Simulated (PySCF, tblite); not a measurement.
C₅H₉N₃Si.
Geometry (GFN2-xTB, Å), atoms numbered from 1 in this order:
```
atom  x, y, z in Å
C1    -2.1983    1.2016    0.4255
N2    -2.2027   -0.2333    0.2398
Si3   -1.2294   -1.0509   -0.9245
C4     0.5439   -0.5130   -0.5289
C5     1.0303   -0.3771    0.7775
C6     2.3449    0.0020    0.9440
C7     3.0847    0.2127   -0.2190
N8     2.5698    0.0711   -1.4239
N9     1.3267   -0.2814   -1.5735
H10   -2.8908    1.7138   -0.2504
H11   -2.4753    1.4467    1.4536
H12   -1.1966    1.5821    0.2351
H13   -3.1174   -0.6178    0.4248
H14   -1.4592   -0.7623   -2.3422
H15   -1.4305   -2.4642   -0.5978
H16    0.3772   -0.5637    1.6171
H17    2.7896    0.1307    1.9206
H18    4.1243    0.5094   -0.1893
```

Method: PBE0/pcSseg-1 in PySCF (dipole) on a GFN2-xTB geometry, gas phase.

Masses are those of the commonest isotopes; rigid-rotor values at the optimised geometry. The values belong to one conformer with, in the numbering `[CH3:1][NH:2][SiH2:3][c:4]1[cH:5][cH:6][cH:7][n:8][n:9]1`, C1–N2–Si3–C4 56°, N2–Si3–C4–C5 40°.

Question: Give the principal moments of inertia and the rotational constants in cm⁻¹.

Answer: Ia = 174.99, Ib = 574.12, Ic = 653.45 u·Å²; 505379 MHz·u·Å²/I gives 2888, 880.3 and 773.4 MHz, that is A = 0.09634, B = 0.02936, C = 0.02580 cm⁻¹.

Question: What kind of rotor is it?

Answer: An asymmetric top: κ = (2 × 880.3 − 2888 − 773.4)/(2888 − 773.4) = -0.90.

Question: Is it planar, by Δ = Ic − Ia − Ib?

Answer: Not planar: Δ = Ic − Ia − Ib = -95.66 u·Å². For a rigid frame Δ = −2 Σ m c², so Σ m c² = 47.83 u·Å² lies off the ab plane: 12.18 from hydrogen and 35.65 from heavier atoms. The atom farthest from that plane is 1.83 Å away.

Question: Predict some low-J microwave lines.

Answer: The dipole components are |μa| = 1.69 D, |μb| = 3.74 D, |μc| = 1.28 D. The squared components, which scale the intensities, stand as 0.20 : 1.00 : 0.12 (a : b : c). Some lines, for components of 0.1 D or more:

```tsv
type	branch	J(Ka,Kc)	MHz	lower level (cm⁻¹)
a	Q	4(1,3) ← 4(1,4)	1068	0.602
b	Q	1(1,0) ← 1(0,1)	2115	0.055
a	R	2(1,1) ← 1(1,0)	3414	0.126
a	R	3(2,1) ← 2(2,0)	4978	0.441
c	R	2(1,1) ← 1(0,1)	5529	0.055
b	Q	3(2,1) ← 3(1,2)	5887	0.410
c	Q	2(2,1) ← 2(1,1)	6024	0.240
b	Q	2(2,1) ← 2(1,2)	6344	0.229
a	R	4(1,4) ← 3(1,3)	6393	0.389
a	R	4(2,3) ← 3(2,2)	6611	0.606
b	Q	4(2,3) ← 4(1,4)	6725	0.602
b	R	2(2,0) ← 1(1,1)	9549	0.122
c	Q	3(3,1) ← 3(2,1)	10288	0.607
c	R	4(2,3) ← 3(1,3)	13118	0.389
b	R	4(2,2) ← 3(1,3)	13180	0.389
b	Q	4(4,0) ← 4(3,1)	14421	1.171
c	R	3(3,0) ← 2(2,0)	15266	0.441
c	R	4(3,2) ← 3(2,2)	16932	0.606
c	R	4(4,0) ← 3(3,0)	21044	0.950
```

Question: Estimate the classical rotational partition function at 25 K, 200 K and 500 K.

Answer: Point group C1, symmetry number σ = 1; q = (√π/σ)·√((kT/h)³/(ABC)), k/h = 20836.6 MHz/K: 15000 at 25 K, 340000 at 200 K, 1340000 at 500 K.

Its GFN2-xTB frequencies are all real (lowest 22 cm⁻¹). Constants of a rigid frame at the computed geometry: no zero-point averaging, no centrifugal distortion. A rigid rotor knows nothing of inversion at nitrogen or internal rotation, which can split or shift real lines. Quadrupole hyperfine structure (14N) is left out.

Wall-clock with 18 atoms in the input: PBE0/pcSseg-1 NMR shielding in PySCF, 71 s, on one thread of Arm Neoverse N1. The hosts were shared with other jobs, which can slow a run.
